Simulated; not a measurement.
Consider the ligand exchange at the Si–S bond: `Cl[SiH2]S[SiH2]Cl` + `CCN` → `CCN[SiH2]Cl` + `S[SiH2]Cl`.

Isolated molecules relaxed with PBE0-D4/def2-TZVP; ΔE leaves out vibrations. CCSD(T)/CBS adds triple-zeta CCSD(T) − MP2 to the extrapolated MP2 energy (def2 sets, frozen cores). Functionals use def2-TZVPP. B3LYP here is the variant with VWN-RPA as its local correlation; programs differ in this. One conformer a species, not always the lowest.

```json
{"level": "PBE0-D4", "ΔE (eV)": "0.04"}
{"level": "B3LYP-D4", "ΔE (eV)": "-0.04"}
{"level": "B3LYP", "ΔE (eV)": "-0.10"}
{"level": "CCSD/def2-TZVPP", "ΔE (eV)": "-0.08"}
{"level": "MP2/def2-QZVPP", "ΔE (eV)": "0.00"}
{"level": "SCS-MP2/def2-QZVPP", "ΔE (eV)": "-0.04"}
{"level": "MP2/CBS(def2)", "ΔE (eV)": "0.02"}
{"level": "CCSD/CBS(def2)", "ΔE (eV)": "-0.05"}
```

**Question.** What does CCSD(T)/CBS give? (An estimate is asked.)

**Answer.** The calculation gave: -0.02 eV. The listed levels differ from it by 0.06, -0.02, -0.08, -0.06, 0.02, -0.02, 0.04, -0.03 eV.

Largest T1 diagnostic among the species: 0.010.

In def2-TZVPP, CCSD(T) changes the Hartree–Fock value by +0.10 eV (the triples alone add +0.03 eV) and MP2 changes it by +0.13 eV. The D4 term adds +0.06 eV with B3LYP and +0.03 eV with PBE0; it sums over pairs of atoms, weighted by their polarisabilities, and B3LYP, whose exchange is more repulsive, gets the larger term.

CCSD(T)/CBS has its own doubt, a few kJ/mol and more with outer-core shells, so smaller differences from it don't rank the levels.

Wall times of runs on species here (6 to 13 atoms): PBE0-D4/def2-TZVPP single point (4 runs), 1.2 to 8 s each; PBE0-D4/def2-TZVP vibrational analysis (3 runs), 44 s to 3 min each. They ran on 2 to 4 threads of AMD EPYC 7R13 or Intel Xeon at 2.8 GHz (where recorded). Some hosts were shared, and the program was a development build.
